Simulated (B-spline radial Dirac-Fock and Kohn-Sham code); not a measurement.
Hs³⁺: non-radiative channels of the 4f7/2 vacancy

System: Hs³⁺, configuration 1s2 2s2 2p6 3s2 3p6 3d10 4s2 4p6 4d10 4f14 5s2 5p6 5d10 5f14 6s2 6p6 6d4 7s1 (predicted ground configuration).

The run's input, task.json:

```json
{"items": [{
  "Z": 108,
  "q": 3,
  "cfg": [[1, 0, 2], [2, 0, 2], [2, 1, 6], [3, 0, 2], [3, 1, 6], [3, 2, 10], [4, 0, 2], [4, 1, 6], [4, 2, 10], [4, 3, 14], [5, 0, 2], [5, 1, 6], [5, 2, 10], [5, 3, 14], [6, 0, 2], [6, 1, 6], [6, 2, 4], [7, 0, 1]],
  "A": 269,
  "rrms": 5.9666,
  "do": ["binding", "quiet", "decay"],
  "holes": ["K", "L1", "L2", "L3", "M1", "M2", "M3", "M4", "M5", "N1", "N2", "N3", "N4", "N5", "N6", "N7"]
}]}
```

Run with: `python xray_run.py task.json out`

Level of theory: a relativistic independent-particle model: LDA orbitals of the hole state, radiative multipoles to third order, Auger rates from the Coulomb interaction with a continuum orbital, Dirac-Fock energies; a radial atomic solver. Kinetic energies are configuration averages from the vacuum level; the two-hole energies are estimated from single-hole states.

```
transition  kinetic energy (eV)  width (meV)  share (%)
   N7-O1O6                65.90         25.5        1.9
   N7-O1O7                70.55          110        8.1
   N7-O3O4                128.6         58.5        4.3
   N7-O3O5                154.4          101        7.4
   N7-O2O7                173.3         89.0        6.5
   N7-O3O7                336.6          153       11.2
   N7-O4O7                487.4          137       10.0
   N7-O5O7                512.8          175       12.9
   N7-O6O7                689.9          170       12.5
   N7-O7O7                694.8          177       13.0
```

The listed channels hold 88 % of the non-radiative rate. Summed by principal shells, of 1.36 eV in all: NOO 92.0 %, NOP 7.8 %.

Values without a named source are computed, but for edge energies of neutral atoms, which are taken from tables.
